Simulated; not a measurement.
Kinetic energies: the exact non-interacting value of the Kohn-Sham orbitals and orbital-free approximations, in hartree. Species: Pa58+ [Ar] 3d10 4s2 4p3; Sr36+ [He]; P4+ [Ne] 3s1. All-electron calculation, non-relativistic Kohn-Sham, exchange-only B88, spin-polarised, spherical densities, point nucleus. Program: a radial shooting solver on a logarithmic mesh with Libxc functionals. Every spin shell is full or empty, so the densities are truly spherical. Functionals are evaluated on that one density, not self-consistently.

functional      Pa58+    Sr36+      P4+
exact         22297.6  1420.16  336.725
Thomas-Fermi    21196   1302.1   311.79
TF + vW         29812   2722.2   523.51
TF + vW/5       22919   1586.1   354.13
LC94            22313   1452.6   337.51
APBEK           22321   1450.4   337.92
revAPBEK        22356   1463.0   339.22
Perdew 92       22155   1460.2   335.36
Thakkar         22152   1455.4   336.90
LKT             26249   2310.1   445.00
PG1             25401   2206.2   424.96
Ernzerhof       22214   1515.9   337.82

Cost: 3 timed runs behind this took 0.09 to 0.22 s of wall time each, on one thread (processor not recorded).
